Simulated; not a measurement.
Reactions of CH₉InSi₂ (`[SiH3][CH2][InH][SiH3]`).

Isolated molecules relaxed with PBE0-D4/def2-TZVP; ΔE leaves out vibrations. CBS: MP2 limit from def2 TZ/QZ plus the TZ coupled-cluster correction, frozen cores. This one scheme is used for every species. def2 core potentials past Kr. For Ga, In, Se outer-core shells are correlated without core-valence functions, which leaves a few kJ/mol of doubt a bond. Scalar relativity is left out up to krypton. Each species was taken in one conformer, which may not be the lowest. Close contacts that the SMILES don't draw, and that count in the energies: S···Al 2.54 Å in `[AlH2][O]CS`; S···Al 2.50 Å in `[AlH2][O]CS[SiH3]`.

Q: Order these by ΔE at CCSD(T)/CBS, lowest first. (Best estimate.)
A. `[SiH3][CH2][InH][SiH3]` + `CBN` → `CB(N)C[SiH3]` + `[SiH3][InH2]`
B. `[SiH3][CH2][InH][SiH3]` + `[AlH2][O]CS` → `[AlH2][O]CS[SiH3]` + `[SiH3][CH2][InH2]`
C. `[SiH3][CH2][InH][SiH3]` + `CNB[SiH3]` → `CN([SiH3])B[SiH3]` + `[SiH3][CH2][InH2]`
D. `[SiH3][CH2][InH][SiH3]` → `[SiH3][CH2][InH2]` + `[SiH2]`
E. `[SiH3][CH2][InH][SiH3]` + H₂ → `[SiH3][CH2][InH2]` + SiH₄
F. `[SiH3][CH2][InH][SiH3]` + `[GaH2][SeH]` → `[SiH3][Se][GaH2]` + `[SiH3][CH2][InH2]`
G. `[SiH3][CH2][InH][SiH3]` + `FC(F)([SiH3])[SiH3]` → `FC([SiH3])([SiH3])[SiH3]` + `F[CH2][InH][SiH3]`

A: F (-0.32 eV), B (-0.23 eV), A (-0.09 eV), C (+0.06 eV), E (+0.15 eV), G (+0.56 eV), D (+2.81 eV).

Largest T1 diagnostic: 0.014, for `[SiH2]`.

Wall-clock times of runs on species here (2 to 15 atoms): PBE0-D4/def2-TZVP relaxation (17 runs), 0.15 s to 3.2 min each on 2 to 4 threads, plus one NVIDIA H100 GPU for one of the runs; PBE0-D4/def2-TZVP vibrational analysis (13 runs), 0.15 s to 4.4 min each on 2 to 4 threads. They ran on various AMD EPYC, Arm Neoverse and Intel Xeon processors (where recorded). Some hosts and some GPUs were shared with other jobs. The program was a development build.
